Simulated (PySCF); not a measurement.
Two structures of CH₃BClF, singlet, reached by relaxing down either side of one saddle point (PBE0-D4/def2-TZVP). Energies are electronic, without zero-point energy. PySCF 2.14 with density fitting (its default auxiliary sets; JK sets also for MP2 and CCSD(T)); basis: def2-TZVPP and def2-QZVPP; cores frozen in the correlated methods. Extrapolation: Hartree–Fock as exp(−7.88 √X), correlation as X^−2.97. First:

```xyz
7
angstrom
B -0.3826 -0.6025 -0.4009
Cl 0.1636 -0.9914 -2.0291
C 0.2815 0.5247 0.4355
H 1.3354 0.2853 0.6090
F -1.3809 -1.3258 0.0683
H -0.2079 0.6718 1.3989
H 0.2761 1.4673 -0.1185
```

Second:

B1  (-1.140, -0.312, 0.394)
Cl2  (1.827, -0.893, -1.733)
C3  (-0.163, 0.663, 0.486)
H4  (1.002, -0.338, -0.872)
F5  (-2.008, -1.237, 0.271)
H6  (0.586, 0.636, 1.269)
H7  (-0.216, 1.569, -0.106)
(Å)

Question: Which bonds change from the first to the second?

Answer: CH₃BClF ([CH3][B]([F])[Cl]) → CH₂BF ([CH2][B][F]) + HCl; bonds formed: Cl2–H4; bonds broken: B1–Cl2, C3–H4.

Question: Give the saddle point's structure and its height above each. (An estimate is asked for; the value comes from the calculation.)

Answer: By the calculation: 83.49 kcal/mol above the first and 8.26 kcal/mol above the second (CCSD(T) at an estimated basis limit (MP2 extrapolated from triple and quadruple zeta, plus CCSD(T) − MP2 in triple zeta)).
```xyz
7
angstrom
B -0.6207 -0.4899 0.0969
Cl 0.6435 -0.6983 -1.8989
C -0.0208 0.6770 0.6102
H 1.0012 -0.2477 -0.6410
F -1.2489 -1.6120 0.1593
H -0.0930 0.8780 1.6751
H 0.3384 1.4930 -0.0017
```

No T1 diagnostic of these runs exceeds 0.013.

Labels in which every atom is bracketed show which atoms are joined, not bond orders.

For scale, one of the runs: CCSD(T)/def2-TZVPP, 177 basis functions, launched by `OMP_NUM_THREADS=4 python run.py`. The run took 4.2 min on 4 CPU threads of an Arm Neoverse V1 (shared host), with 1.8 GiB of host memory at its peak.
